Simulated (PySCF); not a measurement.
# Finite-field polarisability of F⁺ (fluorine, charge +1)

[He] 2s2 2p4, high-spin 3P determinant. All numbers are calculated (PySCF 2.14, no relativity, point nucleus, in aug-cc-pVDZ). Frozen: 1s2. Energy changes in a uniform field (μhartree):

```tsv
axis	F (au)	HF	MP2	CCSD	CCSD(T)
x	0.011	-105.628	-107.264	-107.267	-107.437
x	0.022	-422.529	-429.083	-429.093	-429.773
y	0.011	-91.974	-96.259	-97.433	-97.665
y	0.022	-367.980	-385.138	-389.839	-390.769
```

By symmetry the remaining axis equals x.

(1) Derive α along x at CCSD(T) from the two fields.

(2) And the mean polarisability at each level?

A double-zeta set is small for polarisabilities.

## Answers

(1) With ΔE = −αF²/2 − γF⁴/24, α = −(16 ΔE(F) − ΔE(2F))/(6F²) = 1.776 bohr³.

(2) The components xx, yy, zz at CCSD(T) are 1.776, 1.614, 1.776, the third axis being equal by symmetry to one of the two computed. Means: HF 1.671, MP2 1.712, CCSD 1.719, CCSD(T) 1.722 bohr³.
